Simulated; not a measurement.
The nickel ion Ni12+, configuration [Ne] 3s2 3p4 (the NIST ground configuration). Method: scalar-relativistic Kohn-Sham, PBE, spin-polarised, spherical densities, point nucleus; open shells are filled with parallel spins first; computed with a radial shooting solver on a logarithmic mesh with Libxc functionals.

Local quantities along the radius. ELF = 1/(1 + alpha^2) is the electron localisation function; alpha = (tau - tau_W)/tau_unif compares the Pauli kinetic energy density with that of the uniform gas (summed over spins). tau is taken from the large components.

```
   r/bohr * ELF (the largest magnitude, 1, reaches the edge; | marks zero)
 0.001787 |                                                      *
 0.002236 |                                                      *
 0.002797 |                                                      *
   0.0035 |                                                      *
 0.004413 |                                                      *
 0.005521 |                                                      *
 0.006908 |                                                      *
 0.008642 |                                                      *
  0.01081 |                                                      *
  0.01353 |                                                      *
  0.01692 |                                                      *
  0.02117 |                                                      *
   0.0267 |                                                     *
   0.0334 |                                                    *
  0.04179 |                                                 *
  0.05228 |                                       *
  0.06541 |                       *
  0.08183 |               *
   0.1024 |                  *
   0.1281 |                                *
   0.1615 |                                           *
   0.2021 |                                              *
   0.2528 |                                        *
   0.3163 |                *
   0.3957 |      *
    0.495 |                         *
   0.6193 |                                              *
   0.7748 |                                                *
   0.9771 |                                         *
    1.222 |                   *
    1.529 | *
    1.913 *
```

On this mesh the ELF has minima near r = 0.082, 0.40 bohr, which separate the shells, and maxima near 0.20 (0.85), 0.69 (0.89).

Time and hardware: the calculation behind this took 0.12 s of wall time on one thread of Arm Neoverse V1. The host was shared, so the time is rough.
